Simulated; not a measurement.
Neutral polonium, 84 electrons, occupied as [Xe] 4f13.5 5d9 6s2 6p5.5 (fractional occupations, a model configuration).

Method: scalar-relativistic Kohn-Sham, PBE, spin-unpolarised, spherical densities, finite nucleus; Fermi nuclear charge, rms radius 5.5628 fm; computed with a radial shooting solver on a logarithmic mesh with Libxc functionals.

Energy parts (Ry):
part                        energy
total                  -44362.1912
kinetic                 50461.2442
electron-nucleus      -110904.7287
Hartree                 16884.7095
exchange-correlation     -803.4162

Orbitals (lengths in bohr, moments of r in powers of bohr; <r^-3> diverges for s and p1/2):
| orbital | occ. | eigenvalue (Ry) | <r^-3> |
|---|---|---|---|
| 1s | 2 | -6852.135 | - |
| 2s | 2 | -1237.942 | - |
| 2p | 6 | -1056.621 | 32560 |
| 3s | 2 | -301.5647 | - |
| 3p | 6 | -249.9137 | 7625 |
| 3d | 10 | -198.7196 | 911.2 |
| 4s | 2 | -71.08845 | - |
| 4p | 6 | -54.12924 | 1909 |
| 4d | 10 | -34.96935 | 203.6 |
| 4f | 13.5 | -13.95832 | 42.67 |
| 5s | 2 | -13.44494 | - |
| 5p | 6 | -8.53668 | 388.4 |
| 5d | 9 | -3.01096 | 29.96 |
| 6s | 2 | -1.45780 | - |
| 6p | 5.5 | -0.52294 | 40.49 |

The highest occupied level is 6p at -7.115 eV. The electron density at the nucleus is 3.488e+06 e/bohr^3 (large components only). Summed over all electrons, <r^2> = 78.27 bohr^2, which gives a Langevin (diamagnetic) susceptibility term of -62 x 10^-6 cm^3/mol. The density falls to 0.001 e/bohr^3 at r = 4.66 bohr.

Cost: the run behind this took 0.2 s on one thread (processor not recorded).
